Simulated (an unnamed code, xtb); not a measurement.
**C6H8N+: 4 structures ranked**

4 gas-phase structures of C6H8N+, from a drawn sample of its isomers (lower ones may exist). Each was relaxed with GFN2-xTB:

A. `CC#CC[N+]#CC`, a singlet
B. `Cc1ccc[nH+]c1`, a singlet
C. `Cc1cccc[nH+]1`, a singlet
D. `Cc1cc[nH+]cc1`, a singlet

Task: Make a reasoned guess at their ranking by r2SCAN-D4/def2-SVP single-point energy.

Result: Calculated order at r2SCAN-D4/def2-SVP: C (0.0), D (0.8), B (2.8), A (85.3) kcal/mol. Less than 1 kcal/mol parts C and D, so the order within that pair means little.

Energies above the lowest of each column, in kcal/mol; the last columns are at B3LYP-D3(BJ)/def2-SVP geometries and were run for some of them only (a dash: not run or not comparable):

```csv
structure,GFN2-xTB,HF/STO-3G,r2SCAN-D4/def2-SVP,B3LYP-D3(BJ)/def2-SVP,CCSD(T)/def2-SVP + ΔMP2/def2-TZVPP
C,0.0,0.0,0.0,0.0,0.0
D,0.5,1.5,0.8,0.9,0.9
B,2.5,3.8,2.8,2.5,2.3
A,62.5,89.4,85.3,–,–
```

Every level run on C puts it lowest or level with the lowest. Frequencies (GFN2-xTB) were run for B, C, D alone. ΔMP2 is the change of the MP2 energy from the smaller to the larger basis.

Over these structures GFN2-xTB departs from r2SCAN-D4/def2-SVP by 8.5 kcal/mol on average once a common shift is removed. The r2SCAN-D4/def2-SVP energy: about 1.6 s on a shared host (unnamed code, xtb 6.7.1).

Hardware used for the timed run behind this: 4 threads of Arm Neoverse V2. The machine was shared, and the unnamed code was a development build.
